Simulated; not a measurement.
`O[SiH2][SiH2][ZnH]`. Charge 0, multiplicity 1.

```xyz
10

O    -1.1432   -0.2728    1.9288
Si   -0.4678   -1.1660    0.7076
Si    1.0742    0.0536   -0.5709
Zn    0.2046    2.0735   -1.4714
H    -1.7260    0.4460    1.6827
H     0.1756   -2.3173    1.3897
H    -1.5238   -1.6898   -0.2109
H     2.2790    0.3314    0.2678
H     1.5183   -0.8503   -1.6769
H    -0.3910    3.3916   -2.0465
```

**Question.** List the harmonic frequencies (cm⁻¹, unscaled) at PBE0-D4/def2-TZVP. (Best estimate.)

**Answer.** Computed: 39, 70, 152, 178, 303, 306, 388, 422, 436, 496, 621, 645, 728, 830, 868, 899, 907, 945, 1853, 2169, 2175, 2186, 2228, 3930.

**Question.** Is this a minimum?

**Answer.** Yes, all 24 modes are real.

**Question.** Give the ideal-gas thermochemistry at 298.15 K and 1 bar (rigid rotor, harmonic oscillator; point group C1, symmetry number 1).

**Answer.** Zero-point energy 142.2 kJ/mol; H(298) − E = 166.5 kJ/mol; entropy 384.2 J/(mol·K), of which translation 170.8, rotation 119.4, vibration 94.0; G(298) − E = 52.0 kJ/mol. Modes under 100 cm⁻¹ are hindered rotations or soft bends, so the harmonic entropy is rough.

**Question.** And at 400, 500, 600, 800 and 1000 K?

**Answer.** 
```
T (K)  H − E (kJ/mol)  S (J/mol/K)  G − E (kJ/mol)
  400           180.3        423.8            10.8
  500           195.5        457.5           -33.3
  600           211.8        487.3           -80.6
  800           247.2        538.1          -183.3
 1000           285.3        580.5          -295.2
```

Wall times of runs on this molecule (10 atoms): PBE0-D4/def2-TZVP relaxation, 51 s; PBE0-D4/def2-TZVP vibrational analysis, 3 min. They ran on 4 threads of Arm Neoverse V1. The hosts were shared with other jobs. The program was a development build.
